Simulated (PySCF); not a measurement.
How the method changes the constants of AlAt

State: ¹Σ⁺ (singlet), closed shell. Set-up: basis Al cc-pV(D+d)Z, At cc-pVDZ-PP with ECP60; scalar-relativistic core potentials; PySCF 2.14. De refers to Al + At in their high-spin ground configurations, without counterpoise correction. A positive dipole means Al(−)At(+).

```tsv
Level	Re (Å)	ωe (cm⁻¹)	De (eV)	μ (D)
RHF	2.681	280	2.56	-2.31
RHF-MP2	2.656	295	3.48	n/a
RHF-SCS-MP2	2.663	292	3.35	n/a
RHF-CCSD	2.660	293	3.28	n/a
RHF-CCSD(T)	2.660	294	3.36	n/a
PBE	2.671	283	3.74	-1.55
PBEsol	2.653	289	3.96	-1.51
r²SCAN	2.658	288	3.64	-1.53
TPSSh	2.660	287	3.63	-1.57
PBE0	2.652	291	3.63	-1.71
M06	2.664	288	3.71	-1.47
ωB97X	2.648	293	3.54	-1.77
```

The bond length runs from 2.648 Å (ωB97X) to 2.681 Å (RHF). De spans 2.56 eV (RHF, mean field) to 3.96 eV (PBEsol, GGA). Correlation at CCSD(T) changes the Hartree–Fock bond energy by +0.80 eV; the triples alone change it by +0.08 eV.

Correlated steps freeze 9 core orbitals. Correlated levels converge slowly with the basis: in double zeta they bind strong bonds too weakly, by up to about 1 eV, and carry superposition errors of some tenths. These are scalar-relativistic numbers at best; spin–orbit coupling would shift them, the dissociation energy most. Where the molecule has an RHF reference, its open-shell atoms are computed with UHF.

The whole job (state search and all levels along the bond) took about 1.3 min on 1 thread of Arm Neoverse V2 (shared host), peak memory 0.5 GiB.
